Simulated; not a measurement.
Reactions of `[SiH3][SiH]1C=CS1`.

Isolated molecules relaxed with PBE0-D4/def2-TZVP; ΔE leaves out vibrations. CCSD(T)/CBS is the MP2 limit (def2-TZVPP, def2-QZVPP) plus CCSD(T) − MP2 in def2-TZVPP, frozen cores. This one scheme is used for every species. DFT in def2-TZVPP. One conformer a species, not always the lowest.

```json
{"reaction": "`[SiH3][SiH]1C=CS1` + `[OH][AlH][CH2]F` → `F[CH2][AlH][O][SiH3]` + `C1=CS[SiH2]1`", "CCSD(T)/CBS(def2) (kJ/mol)": "-100"}
{"reaction": "`[SiH3][SiH]1C=CS1` + `FC1COC1` → `FC1([SiH3])COC1` + `C1=CS[SiH2]1`", "CCSD(T)/CBS(def2) (kJ/mol)": "26"}
{"reaction": "`[SiH3][SiH]1C=CS1` + H₂ → `C1=CS[SiH2]1` + SiH₄", "CCSD(T)/CBS(def2) (kJ/mol)": "-13"}
{"reaction": "`[SiH3][SiH]1C=CS1` + `[CH3][Al]([OH])[F]` → `[OH][Al]([F])[SiH3]` + `C[SiH]1C=CS1`", "CCSD(T)/CBS(def2) (kJ/mol)": "-5"}
{"reaction": "`[SiH3][SiH]1C=CS1` → `C1=CS[SiH2]1` + `[SiH2]`", "CCSD(T)/CBS(def2) (kJ/mol)": "?"}
```

(1) Fill in the missing values. (An estimate is asked.)

Largest T1 diagnostic: 0.014, for `[SiH2]`.

Answers

(1) The calculation gave: `[SiH3][SiH]1C=CS1` → `C1=CS[SiH2]1` + `[SiH2]`: +242.5 kJ/mol.

Wall-clock times of runs on species here (2 to 11 atoms): CCSD(T)/def2-QZVPP single point (3 runs), 0.15 to 12 s each on 2 threads; PBE0-D4/def2-TZVP vibrational analysis (8 runs), 0.15 s to 2.6 min each on 2 to 4 threads. They ran on Arm Neoverse V1 or Arm Neoverse V2 (where recorded). Some hosts were shared, so the times are rough. The program was a development build.
